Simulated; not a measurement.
W(NMe)2F2 (C2H6F2N2W). Total charge 0; triplet. Geometry PBE0-D4/def2-SVP, that of the neutral singlet; atoms count from 1.

```xyz
13

W     0.502    1.299    0.592
N    -0.461    0.102    1.412
C    -1.204   -1.082    1.646
H    -0.741   -1.677    2.453
H    -2.233   -0.838    1.959
H    -1.264   -1.719    0.745
N     0.785    0.734   -1.030
C     0.750   -0.092   -2.182
H     0.309    0.452   -3.035
H     1.770   -0.398   -2.470
H     0.154   -1.007   -2.017
F     2.174    1.362    1.462
F    -0.543    2.863    0.464
```

In the def2 sets W takes a core potential; there is no spin–orbit coupling. At PBE0-D4/def2-TZVP a singlet of charge 0 lies 3.91 eV below the triplet at the same geometry.

Problem. Estimate the Mulliken populations from the PBE0/def2-TZVP orbitals of the program.

Solution. 
| atom | charge (e) | spin (α − β) | d electrons |
| --- | --- | --- | --- |
| W1 | 1.26 | 0.69 | 3.80 |
| N2 | -0.40 | 0.57 | – |
| C3 | -0.24 | -0.03 | – |
| H4 | 0.15 | 0.01 | – |
| H5 | 0.15 | 0.01 | – |
| H6 | 0.13 | 0.08 | – |
| N7 | -0.40 | 0.57 | – |
| C8 | -0.24 | -0.03 | – |
| H9 | 0.15 | 0.01 | – |
| H10 | 0.15 | 0.01 | – |
| H11 | 0.13 | 0.08 | – |
| F12 | -0.42 | 0.02 | – |
| F13 | -0.42 | 0.02 | – |
Mulliken values depend strongly on the basis.

Problem. Where does the spin sit?

Solution. Summed by element: W 0.69, N 1.14, C -0.06, H 0.18, F 0.05, of 2 unpaired in all. Largest on single atoms: W1 0.69, N2 0.57, N7 0.57.

Problem. And the Mayer bond orders between heavy atoms (over 0.3)?

Solution. W1–N2 1.69 (1.74 Å); W1–N7 1.69 (1.74 Å); W1–F12 0.91 (1.89 Å); W1–F13 0.91 (1.89 Å); N2–C3 0.96 (1.42 Å); N7–C8 0.96 (1.42 Å).
